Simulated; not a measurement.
`CC(N)=[Se]` → `NC=[Se]` + `[CH2]` (triplet) at 400 K and 1 bar (formal loss of a carbene).

Program: an electronic-structure code. Geometries: PBE0-D4/def2-TZVP. ΔE: electronic, gas phase. CCSD(T)/CBS is the MP2 limit (def2-TZVPP, def2-QZVPP) plus CCSD(T) − MP2 in def2-TZVPP, frozen cores. This one scheme is used for every species. Triplets are unrestricted, without spin–orbit coupling. For Se outer-core shells are correlated without core-valence functions, which leaves a few kJ/mol of doubt a bond. Scalar relativity is left out up to krypton. Each species was taken in one conformer, which may not be the lowest.

```tsv
species	CCSD(T)/CBS energy (Eh)	H − E (kJ/mol)	S (J/(mol·K))
`CC(N)=[Se]`	-2534.51848	212.7	348.4
`NC=[Se]`	-2495.24969	132.8	295.2
`[CH2]` (triplet)	-39.09499	59.0	205.7
```

H − E and S are ideal-gas, rigid-rotor, harmonic terms from PBE0-D4/def2-TZVP, for one conformer and one mirror image of each species, with the whole ground term of open shells counted as degenerate. 1 Eh = 2625.50 kJ/mol, R = 8.31446 J/(mol·K).

By hand: ΔE, ΔH, ΔS and ΔG.

ΔE = (-2495.24969) + (-39.09499) − (-2534.51848) = 0.17380 Eh = 456.3 kJ/mol. Δ(H − E) = 132.8 + 59.0 − 212.7 = -20.9, so ΔH = 435.4 kJ/mol. ΔS = 295.2 + 205.7 − 348.4 = 152.5 J/(mol·K). ΔG = 435.4 − 400 × (152.5)/1000 = 374.4 kJ/mol.

By hand: the equilibrium constant, and the temperature at which ΔG would vanish if ΔH and ΔS stayed fixed.

log₁₀ K = −ΔG/(RT ln 10) = -48.9. ΔG = 0 at ΔH/ΔS = 2855 K, far beyond where these terms or the molecules hold.

The number of gas molecules changes by +1, which sets the sign of ΔS. A doubt of 5 kJ/mol in ΔE shifts log₁₀ K by 0.7 here. Other conformers and mirror images would add mixing entropy, several J/(mol·K) or more a flexible species. Modes under 60 cm⁻¹, often nearly free rotors, make the harmonic entropy too high. A triplet takes part, so the spin changes. These are equilibria of isolated gas molecules and say nothing of rates. Largest T1 diagnostic: 0.017 (customary marks: 0.02 for closed shells, 0.045 for open ones).

Wall times of runs on species here (3 to 9 atoms): PBE0-D4/def2-TZVPP single point (3 runs), 0.5 to 3.3 s each on 2 to 4 threads; CCSD(T)/def2-QZVPP single point, 5.5 s on 2 threads; PBE0-D4/def2-TZVP relaxation (3 runs), 2.4 to 63 s each on 2 to 4 threads; MP2/def2-QZVPP single point (2 runs), 12 to 31 s each on 2 to 4 threads; CCSD(T)/def2-TZVPP single point (3 runs), 1 s to 2 min each on 2 to 4 threads; PBE0-D4/def2-TZVP vibrational analysis (3 runs), 1.9 s to 1.8 min each on 2 to 4 threads. They ran on AMD EPYC 7R13 or Arm Neoverse V1. The hosts were shared, so the times are rough. The program was a development build.
